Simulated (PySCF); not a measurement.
**Shifts of the heteroatoms**

Cartesian coordinates in Å; atom numbers follow the order of the lines, from 1:
```xyz
9

C     1.1651    0.0561   -0.8394
C     0.2780    0.4736    0.0512
F     0.3445    1.6557    0.6487
C    -0.9239   -0.3059    0.5182
F    -2.0480    0.3563    0.2473
F    -0.8786   -0.4990    1.8351
F    -0.9853   -1.4935   -0.0780
H     2.0055    0.6928   -1.1193
H     1.0549   -0.9267   -1.2953
```

Calculated, not measured (PySCF 2.14): J couplings at B3LYP/pcJ-1, σ from GIAO-PBE0/pcSseg-1, structure optimised with PBE0-D3(BJ)/def2-SVP. Non-relativistic Hamiltonian, one conformer, no solvent, equivalent nuclei averaged.

Problem. Predict the 19F NMR data.

Solution. 
```json
{"atoms": "F5/F6/F7", "environment": "fluorine of a CF3 group", "σ (ppm)": "265.2", "δ (ppm)": "-74.2"}
{"atoms": "F3", "environment": "vinylic fluorine", "σ (ppm)": "294.6", "δ (ppm)": "-116.8"}
```

Shieldings were converted by a linear fit to measured shifts: 19F (scatter 6.9 ppm rms, 7.7 ppm with the 5 outliers that the fit left out vs CFCl3, solution or neat liquid, with a term for F on sp3 carbon). A few per cent of atoms miss by over 2 rms, more outside the fitted compound classes. Couplings are scaled by factors fitted to measured values: 2J(H,H) × 0.91 (rms 0.6 Hz), 1J(C,F) × 0.77 (rms 7.3 Hz), 2J(C,F) × 1.09 (rms 1.9 Hz, 5.0 with 1 outliers), 3J(C,F) × 1.48 (rms 1.3 Hz); all others are unscaled and can be 10–30 % off.

Couplings (the largest are listed; each averaged over equivalent pairs): 1J(C2,F3) = -265.8 Hz, 1J(C4,F5) = -263.4 Hz, 2J(F5,F6) = 73.5 Hz, 2J(C2,F5) = 45.0 Hz, 2J(F3,C4) = 43.4 Hz, 2J(C1,F3) = 14.3 Hz, 3J(F3,H9) = 37.9 Hz, 3J(F3,F5) = -12.5 Hz, 3J(F3,H8) = 11.8 Hz, 3J(C1,F5) = 5.0 Hz.

On a 500 MHz spectrometer 19F resonates near 470.5 MHz, so 1 ppm is 470.5 Hz.

Wall-clock times with 9 atoms in the input: PBE0/pcSseg-1 NMR shielding, 10 s; B3LYP/pcJ-1 indirect spin-spin coupling, 50 s. They ran on one thread (processor not recorded). This isn't a like-for-like benchmark.
